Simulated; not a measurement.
Start from `C=[C]([AlH2])SC` and change one atom or group to get `C=[C]([AlH2])[GeH3]`.

PBE0-D4/def2-TZVP geometries, multiplicity 1. Each molecule was computed in one conformer, which needn't be the lowest.

Scalar relativity is left out up to krypton.

```
                                          property  `C=[C]([AlH2])SC`
               HOMO energy (B3LYP/def2-TZVPP) / eV              -5.94
               LUMO energy (B3LYP/def2-TZVPP) / eV              -1.94
size of the dipole moment (ωB97M-V/def2-TZVPP) / D               0.90
             HOMO energy (ωB97M-V/def2-TZVPP) / eV              -8.23
  size of the dipole moment (B3LYP/def2-TZVPP) / D               0.90
    size of the dipole moment (PBE/def2-TZVPP) / D               0.89
```

(1) Give the same properties after the change, and the shifts. (Estimate.)

Results:

(1) The calculation gave: 
```json
{"property": "HOMO energy (B3LYP/def2-TZVPP) / eV", "`C=[C]([AlH2])[GeH3]`": "-7.43", "shift": "-1.49"}
{"property": "LUMO energy (B3LYP/def2-TZVPP) / eV", "`C=[C]([AlH2])[GeH3]`": "-2.00", "shift": "-0.06"}
{"property": "size of the dipole moment (ωB97M-V/def2-TZVPP) / D", "`C=[C]([AlH2])[GeH3]`": "0.77", "shift": "-0.13"}
{"property": "HOMO energy (ωB97M-V/def2-TZVPP) / eV", "`C=[C]([AlH2])[GeH3]`": "-9.76", "shift": "-1.53"}
{"property": "size of the dipole moment (B3LYP/def2-TZVPP) / D", "`C=[C]([AlH2])[GeH3]`": "0.78", "shift": "-0.12"}
{"property": "size of the dipole moment (PBE/def2-TZVPP) / D", "`C=[C]([AlH2])[GeH3]`": "0.79", "shift": "-0.10"}
```

Dipoles are sizes alone; their direction can turn.

B3LYP here is the variant with VWN-RPA as its local correlation; programs differ in this.

Wall times of runs on species here (11 to 12 atoms): PBE0-D4/def2-TZVPP single point (2 runs), 3.4 to 3.9 s each; B97M-V/def2-TZVPP single point, 12 s; wB97M-V/def2-TZVPP single point (2 runs), 12 to 14 s each; PBE0-D4/def2-TZVP relaxation (2 runs), 32 to 60 s each; PBE0-D4/def2-TZVP vibrational analysis, 3.4 min. They ran on 4 threads of Arm Neoverse V1 or Arm Neoverse V2 (where recorded). Some hosts were shared, and the program was a development build.
